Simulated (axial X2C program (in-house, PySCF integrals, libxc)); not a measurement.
# HDbH⁺: the levels of the configuration d2 s0 p(π)0

Computed with an in-house all-electron X2C program for linear molecules (integrals from PySCF): two-component X2C with atomic mean-field Coulomb and Gaunt terms, basis H dyall-v3z, Db dyall-v3z (cores contracted in-house). Orbitals come from Hartree–Fock averaged over the configuration Db d2 s0 p(π)0; CI then distributes these electrons over the d, s, p(π) shells of Db.

H–Db–H held linear, both bonds 1.893 Å (near the minimum of the configuration average).

Lowest levels of this model:

```csv
Ω,energy (cm⁻¹),g∥,configuration
0,0,0.00,100% d2
1,271,0.26,100% d2
2,3061,4.04,100% d2
3,7928,7.91,100% d2
0,11821,0.00,100% d2
0,11850,0.00,100% d2
1,12555,2.13,100% d2
1,13315,2.09,100% d2
2,13444,2.24,100% d2
0,14587,0.00,100% d2
2,15442,5.75,100% d2
1,17423,3.47,100% d2
3,18304,6.07,100% d2
4,19971,9.15,100% d2
0,21208,0.00,100% d2
2,21209,4.73,100% d2
0,22693,0.00,100% d2
1,23086,2.16,100% d2
```

g∥ is the magnitude of 2⟨Lz + ge Sz⟩ for the +Ω component.

This point took 1.7 s on 1 thread of Arm Neoverse V1 (shared host).

There is no dynamic correlation: spin–orbit spacings and, for f shells, spacings inside one term are the most reliable numbers, splittings between terms come out too wide, and energies between configurations are not reliable, so the lowest level need not be the ground state of the molecule. For d shells the ligand-field splittings (σ, π, δ) and their order can be off by a thousand cm⁻¹ or more. At most 6 roots were kept for each Ω > 0 (twice that for Ω = 0) within 3.2 eV of the lowest, so higher up levels can be missing between those listed; levels with Ω > 0 are doubly degenerate and listed once, Ω = 0 levels singly. Some active spinors are only partly of the character that their shell is named for, so the shell names and counts are nominal. States that fill the shells left empty in the average are placed too high. The molecule was held linear; bending was not examined.
